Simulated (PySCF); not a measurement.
## What the settings do

Molecule: `InChI=1S/C5H9NO/c1-4(2)6-5(3)7/h1-3H3`; geometry GFN2-xTB.

Bonds (- single, = double, # triple, : aromatic): C1-C2, C2=O3, C2-N4, N4=C5, C5-C6, C5-C7. C1 carries H8, H9, H10; C6 carries H11, H12, H13; C7 carries H14, H15, H16.

All runs: PySCF 2.14, non-relativistic, gas phase unless a solvent (IEF-PCM) is named; grid level 2, GIAOs and SCF threshold 1e-9 unless changed. The yardstick, PBE0/pcSseg-1, gives these isotropic shieldings σ (ppm, equivalent atoms averaged): C2 7.5, C5 22.2, C7 157.3, C6 162.3, O3 -177.8, H8/H9/H10 29.65, H14/H15/H16 29.71.

Question: What do these inputs give? (1) solvent cyclohexane; wB97X-D/6-31G*; conv 1e-06; (2) BLYP/6-31G; (3) LDA/cc-pVDZ; aux cc-pvdz-ri; max_cycle 71; (4) PBE0/aug-cc-pVDZ

Answer: 
| run | outcome | functions | wall time | C2 | C5 | C7 | C6 | O3 | H8/H9/H10 | H14/H15/H16 |
| --- | --- | --- | --- | --- | --- | --- | --- | --- | --- | --- |
| 1 | converged | 116 | 11 s | 28.0 | 41.7 | 170.3 | 173.0 | -104.5 | 30.53 | 30.55 |
| 2 | converged | 81 | 11 s | 31.3 | 46.4 | 165.7 | 169.5 | -147.5 | 30.97 | 31.00 |
| 3 | converged | 143 | 9.9 s | 27.7 | 39.9 | 168.8 | 173.0 | -139.3 | 29.43 | 29.43 |
| 4 | converged | 242 | 28 s | 22.5 | 37.1 | 169.6 | 174.6 | -120.4 | 29.75 | 29.78 |

Times are on 1 thread of an Arm Neoverse V2, shared host.

Question: Comment on the technical settings and failures.

Answer: 
- Run 1: The functional and orbital basis and medium differ from the yardstick's, which in itself moves the values. A loose SCF threshold (1e-06) leaves errors in the orbitals that response properties inherit.
- Run 2: The functional and orbital basis differ from the yardstick's, which in itself moves the values. With 81 functions the basis is far too small for magnetic properties.
- Run 3: The functional and orbital basis differ from the yardstick's, which in itself moves the values. The cycle limit changes the path of the SCF (13 cycles), not the solution, provided the same state is reached. The other auxiliary basis adds little: it changes only the density-fitting error.

Run 2 was set up unsoundly or failed; its numbers aren't to be quoted as properties of the molecule.
